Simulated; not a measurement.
Results at the PBE0-D4/def2-TZVP geometry: HOMO energy (PBE0/def2-TZVPP) -7.97 eV; LUMO energy (PBE/def2-TZVPP) -1.35 eV; LUMO energy (ωB97M-V/def2-TZVPP) 1.26 eV.

Each molecule was computed in one conformer, which needn't be the lowest.

Q: Which molecule gave them?
A. `C[SiH2][SiH](C)F`
B. `CC[SiH2][SiH2]F`
C. `[SiH3]C=C=CI`
D. `CC(F)[SiH2][SiH3]`

A: B. The others give `C[SiH2][SiH](C)F`: -7.74, -0.96, 1.56; `CC(F)[SiH2][SiH3]`: -8.09, -0.81, 1.74; `[SiH3]C=C=CI`: -6.90, -2.52, 0.35.

Wall-clock times of runs on species here: PBE0-D4/def2-TZVP vibrational analysis (2 runs), 1.8 to 2.7 min each. They ran on 4 threads of AMD EPYC 9R45 (where recorded). Some shared hosts; development build.
